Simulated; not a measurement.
Program: an electronic-structure code.

Input file:

```yaml
crystal:
  periodic: [false, false, false]
  atoms:
    - { symbol: B, position_ang: [-0.041231, 0.552505, -0.074369] }
    - { symbol: F, position_ang: [-0.040246, 0.887007, 1.179412] }
    - { symbol: F, position_ang: [1.080386, 0.239016, -0.646121] }
    - { symbol: Cl, position_ang: [-1.53359, 0.533238, -0.984768] }
    - { symbol: H, position_ang: [-0.168985, -2.536557, 0.868339] }
    - { symbol: H, position_ang: [-0.105232, -2.180407, 1.521708] }
basis:
  gaussian: { orbitals: def2-SVP }
hamiltonian:
  xc: hf
neb:
  order_check: false
  images: 8
  f_tol: 0.05
  max_iterations: 8
  climbing: false
  final_atoms:
    - { symbol: B, position_ang: [-0.26873222, -0.63661338, -0.5427988] }
    - { symbol: F, position_ang: [-0.18535371, -0.3432419, 2.15996198] }
    - { symbol: F, position_ang: [0.96769751, -0.26729826, -0.31119459] }
    - { symbol: Cl, position_ang: [-1.41626092, 0.58325243, -1.06413898] }
    - { symbol: H, position_ang: [-0.57628119, -1.77970126, -0.463266] }
    - { symbol: H, position_ang: [0.67003253, -0.06159564, 2.08563738] }
  initial_path:
    images:
      - { positions_ang: [[-0.041231, 0.552505, -0.074369], [-0.040246, 0.887007, 1.179412], [1.080386, 0.239016, -0.646121], [-1.53359, 0.533238, -0.984768], [-0.168985, -2.536557, 0.868339], [-0.105232, -2.180407, 1.521708]] }
      - { positions_ang: [[-0.03093341, 0.43153266, -0.0548234], [-0.0301754, 0.6797237, 1.29125739], [1.09544176, 0.18933327, -0.64620448], [-1.5495813, 0.42759694, -0.9693369], [-0.17650812, -2.28509176, 0.7727074], [-0.11714152, -1.94829282, 1.47060099]] }
      - { positions_ang: [[-0.02063582, 0.31056032, -0.0352778], [-0.0201048, 0.4724404, 1.40310277], [1.11049751, 0.13965054, -0.64628796], [-1.56557261, 0.32195588, -0.95390581], [-0.18403124, -2.03362651, 0.67707581], [-0.12905104, -1.71617863, 1.41949398]] }
      - { positions_ang: [[-0.01033824, 0.18958798, -0.01573219], [-0.0100342, 0.2651571, 1.51494816], [1.12555327, 0.08996781, -0.64637144], [-1.58156391, 0.21631483, -0.93847471], [-0.19155436, -1.78216127, 0.58144421], [-0.14096056, -1.48406445, 1.36838697]] }
      - { positions_ang: [[-4.065e-05, 0.06861565, 0.00381341], [3.641e-05, 0.0578738, 1.62679355], [1.14060902, 0.04028508, -0.64645491], [-1.59755522, 0.11067377, -0.92304361], [-0.19907748, -1.53069603, 0.48581262], [-0.15287008, -1.25195027, 1.31727996]] }
      - { positions_ang: [[-0.02531856, -0.06350862, -0.04823435], [-0.01608667, -0.07882052, 1.73574355], [1.12808808, -0.01597206, -0.60924087], [-1.58451865, 0.11623093, -0.93186261], [-0.24433261, -1.44660094, 0.33785651], [-0.06672958, -1.01652678, 1.37993878]] }
      - { positions_ang: [[-0.08617198, -0.20678481, -0.17187546], [-0.05840343, -0.14492587, 1.84179816], [1.08799043, -0.07880361, -0.5347293], [-1.54245422, 0.2329863, -0.96493171], [-0.32731976, -1.52987602, 0.13757588], [0.11746095, -0.777794, 1.55636343]] }
      - { positions_ang: [[-0.14702539, -0.350061, -0.29551657], [-0.10072019, -0.21103121, 1.94785276], [1.04789279, -0.14163516, -0.46021773], [-1.50038979, 0.34974168, -0.9980008], [-0.4103069, -1.6131511, -0.06270475], [0.30165148, -0.53906121, 1.73278808]] }
      - { positions_ang: [[-0.2078788, -0.49333719, -0.41915768], [-0.14303695, -0.27713656, 2.05390737], [1.00779515, -0.20446671, -0.38570616], [-1.45832535, 0.46649706, -1.03106989], [-0.49329405, -1.69642618, -0.26298537], [0.48584201, -0.30032842, 1.90921273]] }
      - { positions_ang: [[-0.26873222, -0.63661338, -0.5427988], [-0.18535371, -0.3432419, 2.15996198], [0.96769751, -0.26729826, -0.31119459], [-1.41626092, 0.58325243, -1.06413898], [-0.57628119, -1.77970126, -0.463266], [0.67003253, -0.06159564, 2.08563738]] }
  spring: -5.0
```

Run as:

```bash
$ dft run input.yaml --threads 1 --pin off --max-ram 2048MiB --backend cpu --events-out ev --progress --plain --runs-dir out
```

**Question.** Does this input run?

**Answer.** The input was rejected before any iteration.

```
Error: invalid value for `neb.spring`: must be finite and > 0; got -5 eV/Å²
```

Timing: the run behind this (6 atoms in its input) lasted 0.02 s of wall time on one thread of Arm Neoverse V2. The host was shared with other jobs. The program was a development build.
